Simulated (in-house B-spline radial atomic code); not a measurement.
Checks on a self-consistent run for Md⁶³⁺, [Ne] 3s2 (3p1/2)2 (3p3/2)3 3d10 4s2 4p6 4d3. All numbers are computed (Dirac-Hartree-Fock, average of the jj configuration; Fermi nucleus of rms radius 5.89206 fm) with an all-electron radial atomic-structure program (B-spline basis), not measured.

```tsv
orbital	q	ε (Eh)	<1/r>	<r²>	small-component weight
1s1/2	2	-5534.55971	146.364	0.000198861	0.15894
2s1/2	2	-1194.64725	37.9272	0.00287169	0.038308
2p1/2	2	-1160.30258	37.9367	0.00193332	0.038533
2p3/2	4	-932.93639	25.4321	0.00308237	0.031198
3s1/2	2	-412.37320	13.8552	0.0181495	0.013722
3p1/2	2	-397.45372	13.7633	0.0160928	0.013677
3p3/2	3	-341.51653	10.4444	0.0216881	0.011613
3d3/2	4	-318.58513	10.3028	0.0159193	0.011401
3d5/2	6	-307.64785	9.71099	0.0173186	0.01093
4s1/2	2	-194.52440	6.4829	0.0721439	0.0060718
4p1/2	2	-187.21181	6.40453	0.0697085	0.0059969
4p3/2	4	-168.24666	5.29421	0.0859183	0.0053905
4d3/2	1.2	-158.38194	5.15236	0.0785339	0.0051615
4d5/2	1.8	-154.71103	4.9367	0.0828952	0.0049995
```

Electron-electron repulsion V_ee = 5108.5897 hartree.

What total energy follows from the eigenvalues?

The eigenvalues count the repulsion twice, so E = Σqε - V_ee = -27180.193 - 5108.590 = -32288.783 hartree; the run printed -32288.783.

Does the Dirac virial theorem hold?

For a point nucleus E = -2c²Σq·w, with w the small-component weight. Here Σq·w = 0.85807 and c = 137.0360, so the ratio E/(-2c²Σq·w) is 1.001914; the finite nucleus accounts for the departure from 1.

What diamagnetic shielding (Lamb formula) and susceptibility (Langevin formula) do the radii give?

σ = (α²/3)Σq<1/r> = 794.251/(3·137.036²) = 14098 ppm, and χ = -0.79199×10⁻⁶·Σq<r²> = -0.9459×10⁻⁶ cm³/mol with Σq<r²> = 1.1943 bohr². Both are non-relativistic formulas without the paramagnetism of open shells; for so heavy an element the full relativistic shielding is larger by tens of per cent and can be twice as large.

The calculation behind this took 0.51 s of wall time on one thread (processor not recorded).
